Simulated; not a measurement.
# Nudged elastic band run: H₁₀O₂SiW

Input file:

```yaml
crystal:
  periodic: [false, false, false]
  atoms:
    - { symbol: W, position_ang: [-0.273377, 0.140538, 0.462346] }
    - { symbol: H, position_ang: [-0.695682, 0.125858, 2.126386] }
    - { symbol: H, position_ang: [0.401124, -1.168945, 1.302478] }
    - { symbol: H, position_ang: [0.664467, 1.288013, -0.39665] }
    - { symbol: O, position_ang: [-1.959506, 0.329713, -0.364184] }
    - { symbol: H, position_ang: [-2.517982, -0.227225, -0.918848] }
    - { symbol: H, position_ang: [-0.397241, -1.346807, -0.292072] }
    - { symbol: H, position_ang: [1.173201, -0.501568, -0.147093] }
    - { symbol: O, position_ang: [1.380729, 1.128182, 1.824281] }
    - { symbol: Si, position_ang: [2.98266, 1.46012, 1.310889] }
    - { symbol: H, position_ang: [3.669032, 0.209888, 0.897513] }
    - { symbol: H, position_ang: [2.879942, 2.433734, 0.201694] }
    - { symbol: H, position_ang: [3.674898, 2.056216, 2.48979] }
    - { symbol: H, position_ang: [1.28014, 0.774485, 2.718371] }
basis:
  gaussian: { orbitals: def2-SVP }
hamiltonian:
  xc: b3lyp
  dispersion: d4
neb:
  order_check: false
  images: 5
  f_tol: 0.05
  max_iterations: 60
  final_atoms:
    - { symbol: W, position_ang: [-0.05702359, -0.18358171, 0.20463563] }
    - { symbol: H, position_ang: [0.6805945, 0.53953906, 3.66157178] }
    - { symbol: H, position_ang: [0.17689798, -1.84957467, 0.42915924] }
    - { symbol: H, position_ang: [-1.40076652, 0.54290949, 0.928414] }
    - { symbol: O, position_ang: [-0.96511359, 0.88520603, -1.17281144] }
    - { symbol: H, position_ang: [-0.7175498, 0.65075197, -2.08127832] }
    - { symbol: H, position_ang: [-0.76178853, -1.03493464, 1.50275381] }
    - { symbol: H, position_ang: [0.02007012, -1.14596157, -1.19556667] }
    - { symbol: O, position_ang: [1.52362876, 0.60036658, 0.7343296] }
    - { symbol: Si, position_ang: [2.89968323, 1.56864102, 0.92993475] }
    - { symbol: H, position_ang: [4.08568599, 0.67129688, 0.91746921] }
    - { symbol: H, position_ang: [2.95383966, 2.53512935, -0.19830685] }
    - { symbol: H, position_ang: [2.7845311, 2.27891724, 2.23044677] }
    - { symbol: H, position_ang: [1.03971569, 0.64349696, 4.32414949] }
  initial_path:
    images:
      - { positions_ang: [[-0.273377, 0.140538, 0.462346], [-0.695682, 0.125858, 2.126386], [0.401124, -1.168945, 1.302478], [0.664467, 1.288013, -0.39665], [-1.959506, 0.329713, -0.364184], [-2.517982, -0.227225, -0.918848], [-0.397241, -1.346807, -0.292072], [1.173201, -0.501568, -0.147093], [1.380729, 1.128182, 1.824281], [2.98266, 1.46012, 1.310889], [3.669032, 0.209888, 0.897513], [2.879942, 2.433734, 0.201694], [3.674898, 2.056216, 2.48979], [1.28014, 0.774485, 2.718371]] }
      - { positions_ang: [[-0.17062844, 0.04925186, 0.32666803], [-0.50594176, 0.20200821, 2.10444994], [0.84932427, -0.8508124, 0.93922138], [0.493189, 1.37077526, -0.37822767], [-1.93794329, 0.20590727, -0.28352799], [-2.4493799, -0.12684275, -0.34914744], [-0.29179255, -1.49885154, -0.0440456], [0.83844087, -0.51387871, -0.63502834], [1.43625521, 1.23616318, 1.38970526], [2.92692757, 1.40148951, 1.41045897], [3.45608712, 0.09601767, 1.22936008], [3.26338202, 2.24064557, 0.47935135], [3.27975729, 2.03213462, 2.60946248], [1.07472758, 0.85819422, 2.41620055]] }
      - { positions_ang: [[-0.06787988, -0.04203428, 0.19099007], [-0.31620151, 0.27815843, 2.08251387], [1.29752454, -0.5326798, 0.57596476], [0.321911, 1.45353752, -0.35980533], [-1.91638059, 0.08210155, -0.20287199], [-2.3807778, -0.0264605, 0.22055312], [-0.18634409, -1.65089608, 0.2039808], [0.50368075, -0.52618942, -1.12296368], [1.49178143, 1.34414437, 0.95512952], [2.87119514, 1.34285903, 1.51002894], [3.24314224, -0.01785266, 1.56120716], [3.64682205, 2.04755715, 0.75700869], [2.88461657, 2.00805325, 2.72913496], [0.86931516, 0.94190345, 2.11403011]] }
      - { positions_ang: [[0.03486868, -0.13332042, 0.0553121], [-0.12646127, 0.35430864, 2.06057781], [1.74572481, -0.21454719, 0.21270814], [0.150633, 1.53629978, -0.341383], [-1.89481788, -0.04170418, -0.12221598], [-2.3121757, 0.07392175, 0.79025368], [-0.08089564, -1.80294062, 0.4520072], [0.16892062, -0.53850012, -1.61089901], [1.54730764, 1.45212555, 0.52055378], [2.81546271, 1.28422854, 1.60959891], [3.03019736, -0.13172299, 1.89305423], [4.03026207, 1.85446872, 1.03466604], [2.48947586, 1.98397187, 2.84880744], [0.66390274, 1.02561267, 1.81185966]] }
      - { positions_ang: [[0.00423792, -0.15007418, 0.10508661], [0.14255732, 0.41605211, 2.59424246], [1.22278253, -0.75955635, 0.2848585], [-0.36650017, 1.20516969, 0.08188267], [-1.58491645, 0.26726589, -0.47241447], [-1.78063373, 0.26619849, -0.16692365], [-0.30785994, -1.54693863, 0.80225607], [0.11930379, -0.74098727, -1.4724549], [1.53941468, 1.16820589, 0.59181238], [2.84353622, 1.3790327, 1.38304419], [3.3820269, 0.1359503, 1.56785923], [3.6714546, 2.0813556, 0.62367508], [2.58782761, 2.08228699, 2.64268722], [0.78917372, 0.89824077, 2.64928961]] }
      - { positions_ang: [[-0.02639283, -0.16682795, 0.15486112], [0.41157591, 0.47779559, 3.12790712], [0.69984026, -1.30456551, 0.35700887], [-0.88363335, 0.87403959, 0.50514834], [-1.27501502, 0.57623596, -0.82261295], [-1.24909177, 0.45847523, -1.12410098], [-0.53482423, -1.29093663, 1.15250494], [0.06968696, -0.94347442, -1.33401079], [1.53152172, 0.88428624, 0.66307099], [2.87160973, 1.47383686, 1.15648947], [3.73385645, 0.40362359, 1.24266422], [3.31264713, 2.30824248, 0.21268411], [2.68617936, 2.18060212, 2.43656699], [0.9144447, 0.77086887, 3.48671955]] }
      - { positions_ang: [[-0.05702359, -0.18358171, 0.20463563], [0.6805945, 0.53953906, 3.66157178], [0.17689798, -1.84957467, 0.42915924], [-1.40076652, 0.54290949, 0.928414], [-0.96511359, 0.88520603, -1.17281144], [-0.7175498, 0.65075197, -2.08127832], [-0.76178853, -1.03493464, 1.50275381], [0.02007012, -1.14596157, -1.19556667], [1.52362876, 0.60036658, 0.7343296], [2.89968323, 1.56864102, 0.92993475], [4.08568599, 0.67129688, 0.91746921], [2.95383966, 2.53512935, -0.19830685], [2.7845311, 2.27891724, 2.23044677], [1.03971569, 0.64349696, 4.32414949]] }
```

Launched with:

```bash
$ dft run input.yaml --threads 4 --pin off --max-ram 5120MiB --backend cpu --events-out ev --progress --plain --runs-dir out
```

Output, in part (warnings, iteration lines):

```
NEB end point (image 0): max|allowed force component| = 1.944e-2 eV/Å (the criterion of neb.relax_end_points is 1.000e-2)
WARN: NEB end point (image 6): max|allowed force component| = 2.334e-1 eV/Å (the criterion of neb.relax_end_points is 1.000e-2). That is over neb.f_tol: it is no minimum, so the barrier can be far off. Relax it first
NEB iter   1: max|band force component| = 6.367e2 eV/Å  barrier→ = 91.7081 eV  barrier← = 91.8794 eV  Δτ_max = 0.2000 Å  (250 SCF iters)
NEB iter   2: max|band force component| = 3.278e2 eV/Å  barrier→ = 53.2663 eV  barrier← = 53.4376 eV  Δτ_max = 0.2000 Å  (207 SCF iters)
NEB iter   3: max|band force component| = 1.774e2 eV/Å  barrier→ = 27.1374 eV  barrier← = 27.3086 eV  Δτ_max = 0.2000 Å  (197 SCF iters)
NEB iter   4: max|band force component| = 8.920e1 eV/Å  barrier→ = 12.4598 eV  barrier← = 12.6311 eV  Δτ_max = 0.2000 Å  (198 SCF iters)
NEB iter   5: max|band force component| = 4.466e1 eV/Å  barrier→ = 5.9972 eV  barrier← = 6.1685 eV  Δτ_max = 0.2000 Å  (185 SCF iters)
NEB iter   6: max|band force component| = 1.971e1 eV/Å  barrier→ = 2.8919 eV  barrier← = 3.0632 eV  Δτ_max = 0.2000 Å  (186 SCF iters)
NEB iter   7: max|band force component| = 7.305e0 eV/Å  barrier→ = 1.4643 eV  barrier← = 1.6356 eV  Δτ_max = 0.2000 Å  (186 SCF iters)
NEB iter   8: max|band force component| = 2.976e0 eV/Å  barrier→ = 1.0603 eV  barrier← = 1.2316 eV  Δτ_max = 0.2000 Å  (173 SCF iters)
NEB iter   9: max|band force component| = 1.839e0 eV/Å  barrier→ = 0.6537 eV  barrier← = 0.8249 eV  Δτ_max = 0.1988 Å  (179 SCF iters)
NEB iter  10: max|band force component| = 2.239e0 eV/Å  barrier→ = 0.5388 eV  barrier← = 0.7101 eV  Δτ_max = 0.1019 Å  (179 SCF iters)
NEB iter  11: max|band force component| = 1.228e0 eV/Å  barrier→ = 0.5068 eV  barrier← = 0.6781 eV  Δτ_max = 0.1010 Å  (162 SCF iters)
NEB iter  12: max|band force component| = 5.706e-1 eV/Å  barrier→ = 0.5090 eV  barrier← = 0.6803 eV  Δτ_max = 0.2000 Å  (163 SCF iters)
NEB iter  13: max|band force component| = 7.453e-1 eV/Å  barrier→ = 0.5760 eV  barrier← = 0.7472 eV  Δτ_max = 0.1009 Å  (176 SCF iters)
NEB iter  14: max|band force component| = 6.884e-1 eV/Å  barrier→ = 0.5985 eV  barrier← = 0.7698 eV  Δτ_max = 0.1013 Å  (165 SCF iters)
NEB iter  15: max|band force component| = 8.179e-1 eV/Å  barrier→ = 0.6010 eV  barrier← = 0.7723 eV  Δτ_max = 0.0507 Å  (164 SCF iters)
NEB iter  16: max|band force component| = 5.116e-1 eV/Å  barrier→ = 0.5955 eV  barrier← = 0.7668 eV  CI = image 4  Δτ_max = 0.1010 Å  (166 SCF iters)
NEB iter  17: max|band force component| = 6.880e-1 eV/Å  barrier→ = 0.6101 eV  barrier← = 0.7814 eV  CI = image 4  Δτ_max = 0.1001 Å  (165 SCF iters)
NEB iter  18: max|band force component| = 4.834e-1 eV/Å  barrier→ = 0.5321 eV  barrier← = 0.7034 eV  CI = image 4  Δτ_max = 0.1001 Å  (164 SCF iters)
NEB iter  19: max|band force component| = 5.363e-1 eV/Å  barrier→ = 0.4862 eV  barrier← = 0.6574 eV  CI = image 4  Δτ_max = 0.0501 Å  (163 SCF iters)
NEB iter  20: max|band force component| = 5.179e-1 eV/Å  barrier→ = 0.4520 eV  barrier← = 0.6233 eV  CI = image 4  Δτ_max = 0.0501 Å  (169 SCF iters)
NEB iter  21: max|band force component| = 5.748e-1 eV/Å  barrier→ = 0.4229 eV  barrier← = 0.5942 eV  CI = image 4  Δτ_max = 0.0501 Å  (163 SCF iters)
NEB iter  22: max|band force component| = 6.302e-1 eV/Å  barrier→ = 0.3929 eV  barrier← = 0.5642 eV  CI = image 4  Δτ_max = 0.1001 Å  (165 SCF iters)
NEB iter  23: max|band force component| = 6.941e-1 eV/Å  barrier→ = 0.3792 eV  barrier← = 0.5505 eV  CI = image 4  Δτ_max = 0.2000 Å  (163 SCF iters)
NEB iter  24: max|band force component| = 9.273e-1 eV/Å  barrier→ = 0.2672 eV  barrier← = 0.4384 eV  CI = image 4  Δτ_max = 0.1979 Å  (168 SCF iters)
NEB iter  25: max|band force component| = 7.728e-1 eV/Å  barrier→ = 0.1719 eV  barrier← = 0.3432 eV  CI = image 4  Δτ_max = 0.1990 Å  (163 SCF iters)
NEB iter  26: max|band force component| = 7.701e-1 eV/Å  barrier→ = 0.1966 eV  barrier← = 0.3679 eV  CI = image 4  Δτ_max = 0.1992 Å  (163 SCF iters)
NEB iter  27: max|band force component| = 1.412e0 eV/Å  barrier→ = 0.2928 eV  barrier← = 0.4641 eV  CI = image 4  Δτ_max = 0.2000 Å  (169 SCF iters)
NEB iter  28: max|band force component| = 1.303e0 eV/Å  barrier→ = 0.2920 eV  barrier← = 0.4632 eV  CI = image 4  Δτ_max = 0.1993 Å  (164 SCF iters)
NEB iter  29: max|band force component| = 1.445e0 eV/Å  barrier→ = 0.3703 eV  barrier← = 0.5416 eV  CI = image 4  Δτ_max = 0.1993 Å  (169 SCF iters)
NEB iter  30: max|band force component| = 1.318e0 eV/Å  barrier→ = 0.4687 eV  barrier← = 0.6400 eV  CI = image 4  Δτ_max = 0.1985 Å  (168 SCF iters)
NEB iter  31: max|band force component| = 1.449e0 eV/Å  barrier→ = 0.5490 eV  barrier← = 0.7202 eV  CI = image 4  Δτ_max = 0.2000 Å  (169 SCF iters)
NEB iter  32: max|band force component| = 1.278e0 eV/Å  barrier→ = 0.4938 eV  barrier← = 0.6651 eV  CI = image 4  Δτ_max = 0.1973 Å  (168 SCF iters)
NEB iter  33: max|band force component| = 1.610e0 eV/Å  barrier→ = 0.4781 eV  barrier← = 0.6494 eV  CI = image 4  Δτ_max = 0.2000 Å  (166 SCF iters)
NEB iter  34: max|band force component| = 1.815e0 eV/Å  barrier→ = 0.3603 eV  barrier← = 0.5315 eV  CI = image 4  Δτ_max = 0.2000 Å  (169 SCF iters)
NEB iter  35: max|band force component| = 1.430e0 eV/Å  barrier→ = 0.1934 eV  barrier← = 0.3646 eV  CI = image 4  Δτ_max = 0.2000 Å  (169 SCF iters)
NEB iter  36: max|band force component| = 1.601e0 eV/Å  barrier→ = 0.2086 eV  barrier← = 0.3799 eV  CI = image 4  Δτ_max = 0.1968 Å  (164 SCF iters)
NEB iter  37: max|band force component| = 1.763e0 eV/Å  barrier→ = 0.2431 eV  barrier← = 0.4144 eV  CI = image 4  Δτ_max = 0.1985 Å  (166 SCF iters)
NEB iter  38: max|band force component| = 1.989e0 eV/Å  barrier→ = 0.2619 eV  barrier← = 0.4332 eV  CI = image 4  Δτ_max = 0.1989 Å  (165 SCF iters)
NEB iter  39: max|band force component| = 1.905e0 eV/Å  barrier→ = 0.2694 eV  barrier← = 0.4407 eV  CI = image 4  Δτ_max = 0.1974 Å  (163 SCF iters)
NEB iter  40: max|band force component| = 1.863e0 eV/Å  barrier→ = 0.2818 eV  barrier← = 0.4530 eV  CI = image 4  Δτ_max = 0.1985 Å  (164 SCF iters)
NEB iter  41: max|band force component| = 1.699e0 eV/Å  barrier→ = 0.2428 eV  barrier← = 0.4141 eV  CI = image 4  Δτ_max = 0.1980 Å  (163 SCF iters)
NEB iter  42: max|band force component| = 1.484e0 eV/Å  barrier→ = 0.2385 eV  barrier← = 0.4097 eV  CI = image 4  Δτ_max = 0.1976 Å  (161 SCF iters)
NEB iter  43: max|band force component| = 1.352e0 eV/Å  barrier→ = 0.1959 eV  barrier← = 0.3672 eV  CI = image 4  Δτ_max = 0.1965 Å  (163 SCF iters)
NEB iter  44: max|band force component| = 1.169e0 eV/Å  barrier→ = 0.1773 eV  barrier← = 0.3485 eV  CI = image 4  Δτ_max = 0.1931 Å  (165 SCF iters)
NEB iter  45: max|band force component| = 1.350e0 eV/Å  barrier→ = 0.1956 eV  barrier← = 0.3669 eV  CI = image 4  Δτ_max = 0.1947 Å  (165 SCF iters)
NEB iter  46: max|band force component| = 1.261e0 eV/Å  barrier→ = 0.1827 eV  barrier← = 0.3539 eV  CI = image 4  Δτ_max = 0.1731 Å  (165 SCF iters)
NEB iter  47: max|band force component| = 1.826e0 eV/Å  barrier→ = 0.1253 eV  barrier← = 0.2965 eV  CI = image 1  Δτ_max = 0.2000 Å  (165 SCF iters)
NEB iter  48: max|band force component| = 1.382e0 eV/Å  barrier→ = 0.1604 eV  barrier← = 0.3317 eV  CI = image 1  Δτ_max = 0.2000 Å  (169 SCF iters)
NEB iter  49: max|band force component| = 1.098e0 eV/Å  barrier→ = 0.1479 eV  barrier← = 0.3192 eV  CI = image 1  Δτ_max = 0.2000 Å  (166 SCF iters)
NEB iter  50: max|band force component| = 1.007e0 eV/Å  barrier→ = 0.1411 eV  barrier← = 0.3124 eV  CI = image 1  Δτ_max = 0.1928 Å  (168 SCF iters)
NEB iter  51: max|band force component| = 7.477e-1 eV/Å  barrier→ = 0.1507 eV  barrier← = 0.3220 eV  CI = image 1  Δτ_max = 0.2000 Å  (169 SCF iters)
NEB iter  52: max|band force component| = 5.596e-1 eV/Å  barrier→ = 0.1388 eV  barrier← = 0.3101 eV  CI = image 1  Δτ_max = 0.0999 Å  (170 SCF iters)
NEB iter  53: max|band force component| = 3.427e-1 eV/Å  barrier→ = 0.1234 eV  barrier← = 0.2947 eV  CI = image 1  Δτ_max = 0.0996 Å  (163 SCF iters)
NEB iter  54: max|band force component| = 5.184e-1 eV/Å  barrier→ = 0.1200 eV  barrier← = 0.2913 eV  CI = image 1  Δτ_max = 0.1002 Å  (169 SCF iters)
NEB iter  55: max|band force component| = 7.633e-1 eV/Å  barrier→ = 0.1334 eV  barrier← = 0.3047 eV  CI = image 1  Δτ_max = 0.0993 Å  (169 SCF iters)
NEB iter  56: max|band force component| = 6.415e-1 eV/Å  barrier→ = 0.1475 eV  barrier← = 0.3187 eV  CI = image 1  Δτ_max = 0.2000 Å  (166 SCF iters)
NEB iter  57: max|band force component| = 5.244e-1 eV/Å  barrier→ = 0.1692 eV  barrier← = 0.3405 eV  CI = image 1  Δτ_max = 0.1800 Å  (162 SCF iters)
NEB iter  58: max|band force component| = 5.365e-1 eV/Å  barrier→ = 0.1710 eV  barrier← = 0.3423 eV  CI = image 1  Δτ_max = 0.0986 Å  (166 SCF iters)
NEB iter  59: max|band force component| = 1.513e-1 eV/Å  barrier→ = 0.1676 eV  barrier← = 0.3389 eV  CI = image 1  Δτ_max = 0.1102 Å  (166 SCF iters)
NEB iter  60: max|band force component| = 1.754e-1 eV/Å  barrier→ = 0.1528 eV  barrier← = 0.3240 eV  CI = image 1  Δτ_max = 0.0560 Å  (165 SCF iters)
Error: NEB band did not converge after 60 iterations: max|band force component| = 1.75e-1 eV/Å (threshold 5.0e-2); raise `neb.max_iterations` in a new run, which can start from the last band evaluated (`neb.initial_path`, with `crystal.atoms` and `neb.final_atoms` set to its first and last images), …
```

The run ended unconverged. The band didn't meet its force threshold, so its energies are provisional: the largest band force was still 0.18 eV/Å, and over the last iterations the top moved between 0.15 and 0.17 eV. Neighbouring images lie up to 4.6 Å apart, so the band is torn or far too coarse. The end points aren't both relaxed to the band's threshold either. Inner images lie below an end point, which means an intermediate or an end that isn't the lowest structure nearby. The orbitals stay closed-shell, which can raise the energy where a bond breaks towards radicals; this wasn't checked here.

Final band (atoms are numbered from 1 in the order of the input):

```tsv
image	path coordinate (Å)	energy (kJ/mol)	W1–H2 (Å)	O9–H14 (Å)	H2–H14 (Å)
0	0.00	0.0	1.72	0.97	2.16
1	2.65	14.7	1.72	0.97	2.54
2	7.29	-55.6	4.11	3.12	0.76
3	11.93	-21.4	4.28	5.68	0.76
4	16.57	-19.4	5.10	5.27	0.76
5	21.21	-17.8	3.65	4.48	0.76
6	25.85	-16.5	3.61	3.62	0.76
```

Run time: 13 min on 4 threads of Arm Neoverse V2 (shared host), peak memory 0.35 GiB.
